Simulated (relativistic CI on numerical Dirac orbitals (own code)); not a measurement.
**Crystal-field levels of Cm⁴⁺, 5f6**

Calculated by Dirac-Coulomb-Breit CI, separate exchange-only KLI orbitals for each configuration, model QED (radiative potential, 1s self-energy scaled to tabulated hydrogen-like ionisation energies), valence Slater integrals scaled by 0.85, one configuration in a parametric crystal field (own radial code).

Field parameters in Wybourne normalisation; cubic f-shell fields have B⁴₄ = √(5/14) B⁴₀ and B⁶₄ = −√(7/2) B⁶₀. The field is a parameter set, without covalency.

S and J are read from ⟨S²⟩ = S(S + 1) and ⟨J²⟩ = J(J + 1) of each level; they are not fictitious spins.

Oh, B40 = -4690, B60 = 2200 cm⁻¹, the lowest 16 levels:

| E (cm⁻¹) | Degeneracy | Irrep | S | J |
| --- | --- | --- | --- | --- |
| 0.0 | 1 | A1 | 2.37 | 0.35 |
| 3370 | 3 | T1 | 2.65 | 1.21 |
| 6106 | 3 | T2 | 2.80 | 2.30 |
| 7219 | 2 | E | 2.79 | 2.01 |
| 9183 | 3 | T1 | 2.85 | 3.25 |
| 9410 | 3 | T2 | 2.84 | 3.04 |
| 10014 | 1 | A2 | 2.85 | 3.00 |
| 10340 | 1 | A1 | 2.84 | 4.12 |
| 11709 | 3 | T1 | 2.85 | 4.00 |
| 12213 | 3 | T2 | 2.84 | 4.04 |
| 12471 | 2 | E | 2.84 | 4.00 |
| 13326 | 3 | T2 | 2.78 | 4.97 |
| 13848 | 3 | T1 | 2.78 | 4.97 |
| 14298 | 2 | E | 2.79 | 5.00 |
| 14299 | 3 | T1 | 2.79 | 5.00 |
| 14640 | 1 | A1 | 2.29 | 2.82 |

D3d, B20 = 7950, B40 = 3800, B43 = -3070, B60 = -1450, B63 = -40, B66 = -2770 cm⁻¹, the lowest 16 levels:

| E (cm⁻¹) | Degeneracy | Irrep | S | J |
| --- | --- | --- | --- | --- |
| 0.0 | 1 | A1 | 2.40 | 0.34 |
| 2747 | 2 | E | 2.68 | 1.18 |
| 4761 | 1 | A2 | 2.63 | 1.26 |
| 5585 | 2 | E | 2.81 | 2.17 |
| 7179 | 1 | A1 | 2.77 | 2.25 |
| 7293 | 2 | E | 2.79 | 2.28 |
| 8417 | 1 | A2 | 2.85 | 3.26 |
| 8620 | 1 | A1 | 2.83 | 3.21 |
| 9279 | 2 | E | 2.85 | 3.31 |
| 9868 | 1 | A2 | 2.83 | 3.26 |
| 10032 | 2 | E | 2.83 | 3.23 |
| 11272 | 2 | E | 2.82 | 4.41 |
| 11389 | 1 | A1 | 2.80 | 4.55 |
| 11434 | 1 | A2 | 2.81 | 4.47 |
| 11557 | 2 | E | 2.82 | 4.36 |
| 12127 | 2 | E | 2.82 | 4.25 |

The next free-ion level lies 3395 cm⁻¹ above the lowest; the ground level cannot split, and the field only mixes in higher J.

Levels of this model without a field, named by their leading LS term: 7F_0 0, 7F_1 3395, 7F_2 6623, 7F_3 9393, 7F_4 11753, 7F_5 13672, 7F_0 14784, 7F_6 14809 cm⁻¹.
